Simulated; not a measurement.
Born–Oppenheimer molecular dynamics of C₂H₅NOSi (10 atoms, charge 0, multiplicity 1). It starts at the highest image of a converged band. Of that band: Neighbouring images differ by up to 1.7 eV, so the band resolves the path poorly. A vibrational analysis at the climbing image gives one clearly imaginary mode, 1029i cm⁻¹: a first-order saddle point.

Level of theory: UKS PBE/STO-3G.

| Property | Result |
| --- | --- |
| ensemble | NVE (velocity Verlet) |
| time step | 0.5 fs |
| steps asked | 149 |
| starting velocities drawn for | 100 K |
| seed | 11181 |

Frames 0.5 fs apart, positions in Å.

Velocities at 55.0 fs (Å/ps):

```
C -0.91 -3.93 1.08
N 2.14 -1.09 3.80
C 17.90 -0.42 6.06
O -2.52 -5.01 -5.71
Si -0.53 3.25 -1.98
H 11.18 7.28 -10.53
H -4.07 54.84 -48.54
H -177.05 -15.10 42.43
H 0.72 -14.17 7.99
H -8.32 22.92 16.58
```

```xyz
10
Properties=species:S:1:pos:R:3 time_fs=55.0 energy_less_start_eV=-2.325 T=2342
C -0.963 0.476 0.768
N -0.941 -0.838 0.922
C 0.158 -1.446 0.136
O 0.764 -0.486 -0.966
Si 0.304 1.074 -0.416
H -1.799 0.996 1.278
H -0.152 -2.520 -0.267
H 1.030 -1.667 1.004
H 1.437 1.723 0.188
H -0.068 1.943 -1.558
10
Properties=species:S:1:pos:R:3 time_fs=55.5 energy_less_start_eV=-2.498 T=2505
C -0.964 0.474 0.768
N -0.940 -0.839 0.924
C 0.167 -1.447 0.139
O 0.763 -0.489 -0.969
Si 0.304 1.075 -0.417
H -1.793 1.000 1.273
H -0.154 -2.490 -0.291
H 0.939 -1.674 1.022
H 1.438 1.716 0.193
H -0.072 1.954 -1.550
10
Properties=species:S:1:pos:R:3 time_fs=56.0 energy_less_start_eV=-2.550 T=2554
C -0.965 0.472 0.769
N -0.939 -0.839 0.926
C 0.177 -1.447 0.141
O 0.762 -0.492 -0.972
Si 0.304 1.077 -0.418
H -1.787 1.004 1.268
H -0.154 -2.456 -0.314
H 0.846 -1.680 1.036
H 1.440 1.711 0.199
H -0.077 1.964 -1.540
10
Properties=species:S:1:pos:R:3 time_fs=56.5 energy_less_start_eV=-2.458 T=2467
C -0.965 0.470 0.770
N -0.939 -0.840 0.929
C 0.187 -1.447 0.144
O 0.760 -0.495 -0.974
Si 0.304 1.079 -0.419
H -1.781 1.010 1.265
H -0.154 -2.419 -0.337
H 0.755 -1.687 1.048
H 1.442 1.706 0.206
H -0.082 1.974 -1.530
10
Properties=species:S:1:pos:R:3 time_fs=57.0 energy_less_start_eV=-2.242 T=2262
C -0.966 0.468 0.770
N -0.939 -0.841 0.931
C 0.197 -1.447 0.146
O 0.759 -0.499 -0.976
Si 0.304 1.081 -0.420
H -1.776 1.016 1.262
H -0.153 -2.380 -0.359
H 0.669 -1.695 1.060
H 1.446 1.702 0.214
H -0.087 1.982 -1.519
10
Properties=species:S:1:pos:R:3 time_fs=57.5 energy_less_start_eV=-1.967 T=2001
C -0.967 0.466 0.771
N -0.939 -0.841 0.933
C 0.207 -1.447 0.148
O 0.757 -0.503 -0.978
Si 0.303 1.083 -0.422
H -1.771 1.023 1.261
H -0.151 -2.341 -0.382
H 0.592 -1.705 1.076
H 1.450 1.699 0.223
H -0.092 1.989 -1.508
10
Properties=species:S:1:pos:R:3 time_fs=58.0 energy_less_start_eV=-1.712 T=1757
C -0.968 0.464 0.771
N -0.940 -0.842 0.935
C 0.216 -1.446 0.148
O 0.756 -0.508 -0.980
Si 0.303 1.085 -0.423
H -1.767 1.031 1.262
H -0.150 -2.304 -0.405
H 0.524 -1.719 1.097
H 1.455 1.697 0.233
H -0.097 1.995 -1.498
10
Properties=species:S:1:pos:R:3 time_fs=58.5 energy_less_start_eV=-1.514 T=1565
C -0.970 0.462 0.772
N -0.941 -0.842 0.938
C 0.225 -1.445 0.148
O 0.754 -0.512 -0.981
Si 0.303 1.087 -0.424
H -1.763 1.040 1.263
H -0.150 -2.270 -0.428
H 0.467 -1.736 1.126
H 1.460 1.695 0.243
H -0.102 2.001 -1.487
10
Properties=species:S:1:pos:R:3 time_fs=59.0 energy_less_start_eV=-1.364 T=1417
C -0.971 0.461 0.772
N -0.942 -0.843 0.940
C 0.234 -1.442 0.147
O 0.753 -0.517 -0.982
Si 0.303 1.089 -0.426
H -1.760 1.049 1.266
H -0.152 -2.239 -0.453
H 0.421 -1.757 1.160
H 1.464 1.694 0.253
H -0.108 2.006 -1.477
10
Properties=species:S:1:pos:R:3 time_fs=59.5 energy_less_start_eV=-1.227 T=1284
C -0.972 0.459 0.773
N -0.944 -0.843 0.942
C 0.242 -1.440 0.146
O 0.751 -0.522 -0.983
Si 0.303 1.091 -0.427
H -1.757 1.058 1.269
H -0.154 -2.214 -0.479
H 0.384 -1.782 1.197
H 1.468 1.692 0.263
H -0.114 2.011 -1.467
10
Properties=species:S:1:pos:R:3 time_fs=60.0 energy_less_start_eV=-1.084 T=1145
C -0.973 0.458 0.773
N -0.946 -0.844 0.943
C 0.250 -1.436 0.144
O 0.750 -0.527 -0.983
Si 0.304 1.093 -0.428
H -1.754 1.067 1.274
H -0.159 -2.193 -0.506
H 0.356 -1.809 1.235
H 1.471 1.691 0.273
H -0.119 2.016 -1.458
10
Properties=species:S:1:pos:R:3 time_fs=60.5 energy_less_start_eV=-0.929 T=996
C -0.974 0.457 0.773
N -0.949 -0.844 0.945
C 0.257 -1.433 0.142
O 0.749 -0.532 -0.984
Si 0.304 1.095 -0.430
H -1.751 1.076 1.279
H -0.164 -2.178 -0.533
H 0.337 -1.837 1.270
H 1.473 1.690 0.282
H -0.126 2.021 -1.451
```

Of the whole run (74 fs, mean temperature of the second half 1435 K): The conserved energy stayed within 2 meV per atom of its start (net change 0.25 meV per atom), so the integration is sound. The system heated up, since it started high on the potential surface and ran downhill. A run of 0.074 ps of so small a system gives no equilibrium averages. The orbitals stay closed-shell, which can raise the energy where a bond breaks towards radicals; this wasn't checked here. Limits of this set-up: minimal basis.

Run time: 12 min on 1 thread of Intel(R) Xeon(R) Platinum 8175M CPU @ 2.50GHz (Skylake/Cascade Lake), on a shared host, peak memory 0.14 GiB.
